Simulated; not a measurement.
Species: Al7P7H20 nanodot (charge 0, multiplicity 1).

What is the computed vertical ionisation energy (Delta-SCF), HOMO–LUMO gap and LUMO (PBE0-D3(BJ)/def2-SVP // PBE-D3(BJ)/def2-SVP)?


```
Quantity                                  Result
--------------------------------------  --------
vertical ionisation energy (Delta-SCF)   8.37 eV
HOMO–LUMO gap                            5.97 eV
LUMO                                    -1.22 eV
```
